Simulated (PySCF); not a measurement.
**Removing the step error of a finite difference**

System: CH3Cl2Ga (SMILES [CH3][Ga]([Cl])[Cl]), singlet, geometry from GFN2-xTB (such geometries of metal compounds can be far from the true shape). Level: B3LYP/6-31G, polarisability run with PySCF. Sums are taken with unrounded values, so a last digit can differ.

Second differences of the energy in a field along z gave a polarisability along z of 40.057 bohr³ at step 0.005 and 41.325 bohr³ at step 0.05 (atomic units).

Task: Extrapolate to zero step.

Result: The leading error of a symmetric difference goes as h², so A(h) = A0 + c h². Then c = (41.325 - (40.057))/(0.05² - 0.005²) = 512 (atomic units) and A0 = 40.057 - c × 0.005² = 40.044 bohr³. The analytic value from the same program and level is 40.045 bohr³: the smaller step missed it by 0.012, the extrapolation by -0.001.
